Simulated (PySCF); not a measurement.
PySCF input (M06-2X/def2-TZVPD):

```python
from pyscf import gto, scf, dft

mol = gto.M(
    atom='''
    Si   -0.24675166   -0.31480560    0.45207189
    H    -0.98134586   -1.21116338   -0.55911929
    F     0.49287435    0.62427130   -0.64109857
    ''',
    basis='def2-tzvpd',
    charge=1,
    spin=1,
    verbose=4,
)

mf = dft.UKS(mol, xc='m062x').density_fit(auxbasis='def2-universal-jkfit')
mf.grids.level = 4
mf.conv_tol = 1e-9
mf.max_cycle = 100
mf.max_memory = 1500
mf.kernel()
if not mf.converged:
    mf = mf.newton()
    mf.kernel(mf.make_rdm1())
for _ in range(2):
    mo, _, stable, _ = mf.stability(return_status=True)
    if stable:
        break
    mf.kernel(mf.make_rdm1(mo, mf.mo_occ))
mf.analyze()
```

End of the output:

```
Extra cycle  E= -389.57768765164  delta_E= -1.18e-11  |g|= 3.29e-06  |ddm|= 4.17e-06
converged SCF energy = -389.57768765164  <S^2> = 0.75705687  2S+1 = 2.0070445
uhf_internal: lowest eigs of H = [0.25820423 0.33106527 0.43138366]
<class 'pyscf.df.df_jk.DFUKS'> wavefunction is stable in the internal stability analysis
**** SCF Summaries ****
Total Energy =                        -389.577687651640133
Nuclear Repulsion Energy =              48.000505307867726
One-electron Energy =                 -629.279638829957094
Two-electron Energy =                  191.701445870449220
Two-electron Coulomb Energy =          223.086399882878538
DFT Exchange-Correlation Energy =      -31.384954012429311
HOMO-LUMO gap [eV] =                     5.964427598080495
**** MO energy ****
                             alpha | beta                alpha | beta
MO #1   energy= -67.4235728082353  | -67.4180379892332  occ= 1 | 1
MO #2   energy= -25.5177803639315  | -25.5155038578983  occ= 1 | 1
MO #3   energy= -5.94990677710815  | -5.94502655769605  occ= 1 | 1
MO #4   energy= -4.26029343484436  | -4.2579110041543   occ= 1 | 1
MO #5   energy= -4.25992914057779  | -4.25356453250607  occ= 1 | 1
MO #6   energy= -4.25504536979873  | -4.24785831425278  occ= 1 | 1
MO #7   energy= -1.59976662211334  | -1.5931313997261   occ= 1 | 1
MO #8   energy= -0.918432996708368 | -0.89497384201465  occ= 1 | 1
MO #9   energy= -0.820883963701575 | -0.795921561805054 occ= 1 | 1
MO #10  energy= -0.797313516017396 | -0.794542243787666 occ= 1 | 1
MO #11  energy= -0.775782953022332 | -0.740349495984916 occ= 1 | 1
MO #12  energy= -0.633289552264486 | -0.414100879048917 occ= 1 | 0
MO #13  energy= -0.345293092206482 | -0.328358222283008 occ= 0 | 0
MO #14  energy= -0.240501794065331 | -0.22841894555609  occ= 0 | 0
MO #15  energy= -0.16567556049027  | -0.175589231506862 occ= 0 | 0
MO #16  energy= -0.142503194540568 | -0.138689000424822 occ= 0 | 0
MO #17  energy= -0.107103637695556 | -0.118581282775497 occ= 0 | 0
MO #18  energy= -0.0804746642471631 | -0.0846000002838985 occ= 0 | 0
MO #19  energy= -0.0695938445669074 | -0.0722372302752064 occ= 0 | 0
MO #20  energy= -0.0636303022092784 | -0.0699199163818212 occ= 0 | 0
MO #21  energy= -0.0619150459791732 | -0.0653919109308196 occ= 0 | 0
MO #22  energy= -0.0508915993763349 | -0.0507233598385311 occ= 0 | 0
MO #23  energy= -0.0319421275905072 | -0.0208266335343757 occ= 0 | 0
MO #24  energy= -0.00750487042102438 | 0.0100701118633824 occ= 0 | 0
MO #25  energy= 0.0293433598033271 | 0.0223333606578583 occ= 0 | 0
MO #26  energy= 0.0503918920007937 | 0.0610074077858164 occ= 0 | 0
MO #27  energy= 0.0588131812074599 | 0.061884259969145  occ= 0 | 0
MO #28  energy= 0.0783138276462756 | 0.0676990857891015 occ= 0 | 0
MO #29  energy= 0.0864925870544248 | 0.0835902824142818 occ= 0 | 0
MO #30  energy= 0.112206997209228  | 0.102309994875663  occ= 0 | 0
MO #31  energy= 0.124770807097902  | 0.112477518295899  occ= 0 | 0
MO #32  energy= 0.130954520282457  | 0.133996594630621  occ= 0 | 0
MO #33  energy= 0.15143009048492   | 0.145388325488268  occ= 0 | 0
MO #34  energy= 0.15856257718536   | 0.148430314777005  occ= 0 | 0
MO #35  energy= 0.191240474039811  | 0.193303281525672  occ= 0 | 0
MO #36  energy= 0.254887087278135  | 0.243982630706066  occ= 0 | 0
MO #37  energy= 0.315878282582433  | 0.29993666987456   occ= 0 | 0
MO #38  energy= 0.332858208261721  | 0.324582130693626  occ= 0 | 0
MO #39  energy= 0.357315079895803  | 0.3554906333597    occ= 0 | 0
MO #40  energy= 0.427045368008253  | 0.405417284113603  occ= 0 | 0
MO #41  energy= 0.470219471160344  | 0.466328649879954  occ= 0 | 0
MO #42  energy= 0.47696481734668   | 0.472546754076941  occ= 0 | 0
MO #43  energy= 0.51392676767097   | 0.510686214230185  occ= 0 | 0
MO #44  energy= 0.620642484087239  | 0.608565345785919  occ= 0 | 0
MO #45  energy= 0.646991841742453  | 0.629689754948971  occ= 0 | 0
MO #46  energy= 0.736477121171404  | 0.7117499658488    occ= 0 | 0
MO #47  energy= 0.742857062061383  | 0.720997782177623  occ= 0 | 0
MO #48  energy= 0.781500525675193  | 0.759678062488869  occ= 0 | 0
MO #49  energy= 0.78464458267431   | 0.774063994602473  occ= 0 | 0
MO #50  energy= 0.789395990186186  | 0.792101275974553  occ= 0 | 0
MO #51  energy= 0.818377052123713  | 0.806124555307733  occ= 0 | 0
MO #52  energy= 0.835147379632971  | 0.830949787518442  occ= 0 | 0
MO #53  energy= 0.845893387655623  | 0.838585810045916  occ= 0 | 0
MO #54  energy= 0.881046701346064  | 0.866248324350906  occ= 0 | 0
MO #55  energy= 0.901455093780484  | 0.897692322017688  occ= 0 | 0
MO #56  energy= 0.916605266693093  | 0.905662638009762  occ= 0 | 0
MO #57  energy= 0.949889637991664  | 0.946939691288061  occ= 0 | 0
MO #58  energy= 1.10186153433762   | 1.08039369467612   occ= 0 | 0
MO #59  energy= 1.15404262140643   | 1.14439927609252   occ= 0 | 0
MO #60  energy= 1.18914712158584   | 1.17883693429876   occ= 0 | 0
MO #61  energy= 1.23104272229574   | 1.22108447442149   occ= 0 | 0
MO #62  energy= 1.3494729557264    | 1.33298633293045   occ= 0 | 0
MO #63  energy= 1.60817387822971   | 1.60483865305257   occ= 0 | 0
MO #64  energy= 1.68600699472075   | 1.68040764795049   occ= 0 | 0
MO #65  energy= 2.02947337390686   | 2.04216729168815   occ= 0 | 0
MO #66  energy= 2.04085761138366   | 2.04935834631865   occ= 0 | 0
MO #67  energy= 2.11440257043413   | 2.13707236977322   occ= 0 | 0
MO #68  energy= 2.23583686438915   | 2.23521440978917   occ= 0 | 0
MO #69  energy= 2.28149219311364   | 2.27957219829216   occ= 0 | 0
MO #70  energy= 2.49018866785709   | 2.50074412923761   occ= 0 | 0
MO #71  energy= 2.57991517353347   | 2.60123420289106   occ= 0 | 0
MO #72  energy= 3.15434845424198   | 3.15481009220622   occ= 0 | 0
MO #73  energy= 3.18378228901487   | 3.18993801265422   occ= 0 | 0
MO #74  energy= 3.62656520557457   | 3.62813661307314   occ= 0 | 0
MO #75  energy= 3.92577763896748   | 3.92753974732972   occ= 0 | 0
MO #76  energy= 5.78448945588882   | 5.79694320942473   occ= 0 | 0
MO #77  energy= 5.92272121797536   | 5.93935429901208   occ= 0 | 0
MO #78  energy= 6.00421418414159   | 6.01692126680714   occ= 0 | 0
MO #79  energy= 6.64889245351095   | 6.64987722210001   occ= 0 | 0
MO #80  energy= 6.64944503966643   | 6.65042885370154   occ= 0 | 0
MO #81  energy= 6.65663692053808   | 6.65616051584654   occ= 0 | 0
MO #82  energy= 6.6645441230209    | 6.66400079058975   occ= 0 | 0
MO #83  energy= 6.72995333634384   | 6.72817847589924   occ= 0 | 0
MO #84  energy= 6.74168985343278   | 6.74013864199957   occ= 0 | 0
MO #85  energy= 6.88343849081632   | 6.88490977705166   occ= 0 | 0
MO #86  energy= 8.19109928816047   | 8.19537448315556   occ= 0 | 0
MO #87  energy= 8.21038175283481   | 8.21517316502868   occ= 0 | 0
MO #88  energy= 8.30842111340895   | 8.30975655765527   occ= 0 | 0
MO #89  energy= 8.32392093250289   | 8.32954235752283   occ= 0 | 0
MO #90  energy= 8.47598448995262   | 8.47972051442043   occ= 0 | 0
MO #91  energy= 10.5314754487312   | 10.5404560435795   occ= 0 | 0
MO #92  energy= 56.9818508193131   | 56.9816639770384   occ= 0 | 0

To work with the spin densities directly, `use mulliken_meta_spin()` only printing them here.

 ** Mulliken spin pop alpha/beta on meta-lowdin orthogonal AOs **
 ** Mulliken Spin Density (per AO)  **
spin_pop of  0 Si 1s       -0.00000
spin_pop of  0 Si 2s        0.00004
spin_pop of  0 Si 3s        0.24437
spin_pop of  0 Si 4s        0.00229
spin_pop of  0 Si 5s        0.00000
spin_pop of  0 Si 6s        0.00003
spin_pop of  0 Si 2px       0.00001
```
